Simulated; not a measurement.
Consider the ligand exchange at the Al–F bond: `[F][Al]([F])[F]` + CH₃SH → `C[S][Al]([F])[F]` + H–F.

Gas-phase electronic energies from the program, PBE0-D4/def2-TZVP geometries. CBS: MP2 limit from def2 TZ/QZ plus the TZ coupled-cluster correction, frozen cores. This one scheme is used for every species. Functionals use def2-TZVPP. B3LYP here is the variant with VWN-RPA as its local correlation; programs differ in this. HSE06 is defined as in plane-wave codes. Each species was taken in one conformer, which may not be the lowest.

`[F][Al]([F])[F]`:

Cartesian coordinates in Å:
```
F 0.159 1.601 -0.252
Al 0.000 0.000 0.000
F 0.359 -0.635 1.457
F -0.518 -0.967 -1.204
```

CH₃SH:

Z-matrix (Å, degrees):
```
C
S 1 1.806
H 1 1.089 2 111.5
H 1 1.089 2 111.5 3 -123.8
H 1 1.090 2 106.2 3 118.1
H 2 1.342 1 97.1 3 61.9
```

`C[S][Al]([F])[F]`:

Z-matrix (Å, degrees):
```
C
S 1 1.828
H 1 1.088 2 112.1
H 1 1.089 2 108.4 3 120.8
H 1 1.089 2 108.1 3 -120.6
Al 2 2.143 1 100.8 3 -2.5
F 6 1.642 2 120.3 1 0.4
F 6 1.637 2 120.9 1 -179.7
```

H–F:

```xyz
2

F     0.079   -0.300    0.339
H    -0.079    0.300   -0.339
```

```
             level  ΔE (kJ/mol)  difference from CCSD(T)/CBS
       LDA (SPW92)         56.6                        -11.2
            PBE-D4         57.0                        -10.8
         revPBE-D4         56.6                        -11.2
           BLYP-D4         69.3                          1.5
         r2SCAN-D4         67.4                         -0.4
            B97M-V         71.1                          3.3
           PBE0-D4         58.0                         -9.8
          B3LYP-D4         69.4                          1.6
        r2SCANh-D4         66.8                         -1.0
        r2SCAN0-D4         66.2                         -1.6
          HSE06-D4         57.6                        -10.2
      CAM-B3LYP-D4         75.1                          7.3
           ωB97X-V         69.8                          2.0
           ωB97M-V         68.8                          1.0
            B2PLYP         75.9                          8.1
          PBE-QIDH         65.4                         -2.4
               PBE         61.9                         -5.9
            revPBE         64.5                         -3.3
              BLYP         78.8                         11.0
            r2SCAN         68.7                          0.9
              PBE0         62.4                         -5.4
             B3LYP         77.4                          9.6
           r2SCANh         68.3                          0.5
             HSE06         61.8                         -6.0
             BHLYP         79.3                         11.5
         CAM-B3LYP         79.9                         12.1
           LC-ωPBE         70.5                          2.7
RPA@PBE/def2-TZVPP         73.6                          5.8
       HF/def2-SVP         81.3                         13.5
  CCSD(T)/def2-SVP         77.2                          9.4
     HF/def2-TZVPP         85.1                         17.3
    MP2/def2-TZVPP         70.2                          2.4
SCS-MP2/def2-TZVPP         76.1                          8.3
   CCSD/def2-TZVPP         74.8                          7.0
CCSD(T)/def2-TZVPP         71.1                          3.3
     HF/def2-QZVPP         88.8                         21.0
    MP2/def2-QZVPP         69.6                          1.8
      HF/CBS(def2)         89.3                         21.5
     MP2/CBS(def2)         66.9                         -0.9
    CCSD/CBS(def2)         71.5                          3.7
       CCSD(T)/CBS         67.8                            0
```

Largest T1 diagnostic among the species: 0.013.

At CCSD(T), def2-SVP lies +9.4 kJ/mol from the extrapolated value and def2-TZVPP +3.3 kJ/mol. Leaving LDA and LC-ωPBE aside and taking each functional with its dispersion term where it has one, the values spread over 19.3 kJ/mol, from revPBE-D4 to B2PLYP. LDA lies −5.3 kJ/mol from PBE without D4. In def2-TZVPP, CCSD(T) changes the Hartree–Fock value by −14.0 kJ/mol (the triples alone add −3.7 kJ/mol) and MP2 changes it by −14.9 kJ/mol.

CCSD(T)/CBS has its own doubt, a few kJ/mol and more with outer-core shells, so smaller differences from it don't rank the levels.

Wall-clock times of runs on species here (2 to 8 atoms): BLYP-D4/def2-TZVPP single point (4 runs), 0.15 to 4.7 s each on 2 to 4 threads; PBE-D4/def2-TZVPP single point (4 runs), 0.2 to 6 s each on 2 to 4 threads; B3LYP-D4/def2-TZVPP single point (4 runs), 0.25 to 11 s each on 2 to 4 threads; B97M-V/def2-TZVPP single point (4 runs), 0.45 to 22 s each on 2 to 4 threads; CCSD(T)/def2-TZVPP single point (4 runs), 0.25 s to 4.2 min each on 2 to 4 threads; MP2/def2-QZVPP single point, 42 s on 2 threads. They ran on AMD EPYC 9R45 or Intel Xeon 6975P-C (where recorded). Some hosts were shared, and the program was a development build.
